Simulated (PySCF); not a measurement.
C4H8BN, SMILES CB1C=N[C@H]1C.

The structure is a stationary point at PBE0-D3(BJ)/def2-SVP. The structure was generated by enumeration; whether it is a known compound was not checked.

The numbers are results of PBE/def2-TZVP run with PySCF, not measurements.

**Question.** Estimate the frontier levels, gap, dipole moment and polarisability. (The exact figures need the calculation; the answer reports its results.)

**Answer.** 
```json
{
  "highest_occupied_level": "-5.57 eV",
  "lowest_empty_level": "-2.24 eV",
  "orbital_gap": "3.33 eV",
  "dipole_moment": "1.17 D",
  "quadrupole, principal values (traceless, Buckingham form, about the centre of nuclear charge)": "-4.90, 0.73, 4.17 D·Å",
  "mean_static_polarisability": "68.3 bohr³ (10.12 Å³)",
  "polarisability_principal_values": "54.0, 72.7, 78.2 bohr³"
}
```
